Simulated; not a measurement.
The numbers below are computed, except where a source is named.
All-electron atom: neutral cobalt in [Ne] 3s2 3p5.75 3d7 4s2 5s0.25 (fractional occupations, a model configuration). Level of theory: non-relativistic Kohn-Sham, PBE, spin-unpolarised, spherical densities, point nucleus (a radial shooting solver on a logarithmic mesh with Libxc functionals).

Local quantities along the radius. ELF = 1/(1 + alpha^2) is the electron localisation function; alpha = (tau - tau_W)/tau_unif compares the Pauli kinetic energy density with that of the uniform gas; r v_xc is r times the local exchange-correlation potential (hartree bohr); -r V(r) is the screened charge that the Kohn-Sham potential presents (atomic units); s = |grad rho|/(2 (3 pi^2)^(1/3) rho^(4/3)) is the reduced gradient.

r (bohr)	ELF	alpha	r v_xc	-r V(r)	s
0.004738	1.000	0.01799	-0.1370	26.56	0.4003
0.006472	1.000	0.02042	-0.1704	26.39	0.4127
0.008842	0.999	0.02429	-0.2126	26.15	0.4301
0.01208	0.999	0.03083	-0.2643	25.83	0.4548
0.01664	0.998	0.04314	-0.3261	25.38	0.4913
0.02273	0.995	0.06760	-0.3913	24.81	0.5425
0.03105	0.985	0.1240	-0.4539	24.06	0.6151
0.04242	0.930	0.2741	-0.5022	23.11	0.7086
0.05795	0.674	0.6961	-0.5276	21.93	0.7790
0.07917	0.318	1.466	-0.5355	20.48	0.6618
0.1082	0.346	1.375	-0.5984	18.79	0.3613
0.1478	0.674	0.6950	-0.7674	16.91	0.3083
0.2019	0.820	0.4688	-0.8723	14.79	0.4735
0.2758	0.643	0.7457	-0.8422	12.50	0.7202
0.3767	0.191	2.060	-0.7278	10.11	0.6245
0.5147	0.428	1.155	-0.9053	7.861	0.2165
0.7088	0.760	0.5626	-1.086	5.637	0.3842
0.9683	0.692	0.6674	-1.048	3.805	0.6682
1.323	0.356	1.345	-0.8721	2.506	0.9730
1.807	0.175	2.169	-0.7358	1.686	1.010
2.469	0.357	1.341	-0.7174	1.229	1.010
3.373	0.668	0.7045	-0.6327	0.8951	1.532
4.608	0.325	1.440	-0.4850	0.6339	2.778
6.295	0.004	15.90	-0.4061	0.4983	3.269
8.6	0.076	3.499	-0.3834	0.4320	0.9853
11.75	0.991	0.09405	-0.4063	0.4230	2.305
16.05	1.000	0.002232	-0.3212	0.3242	5.068
21.93	1.000	0.00003080	-0.2084	0.2086	14.20

On this mesh the ELF has minima near r = 0.092, 0.38, 1.8, 6.3 bohr, which separate the shells, and maxima near 0.20 (0.82), 0.83 (0.76), 3.4 (0.67).

The calculation behind this took 0.13 s of wall time on one thread (processor not recorded).
